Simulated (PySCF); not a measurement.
**Electron correlation in Sb²⁺ (antimony, charge +2)**

[Kr] 4d10 5s1 5p2, high-spin 4P determinant (an excited configuration). Computed with PySCF 2.14 in x2c-QZVPPall (13s9p7d4f1g, 112 functions), with the spin-free X2C one-electron Hamiltonian (Gaussian nucleus). Frozen: [Kr] 4d10; 3 electrons correlated.

```tsv
level	correlation energy (mhartree)
CCSD	-10.83
(T)	-0.06
CCSD(T)	-10.89
```

Diagnostics: T1 = 0.0019, D1 = 0.0042, largest double amplitude 0.043.

Task: Is a single reference adequate?

Result: Yes, within this model without spin-orbit coupling: T1 lies below 0.03 and no double amplitude reaches 0.07.
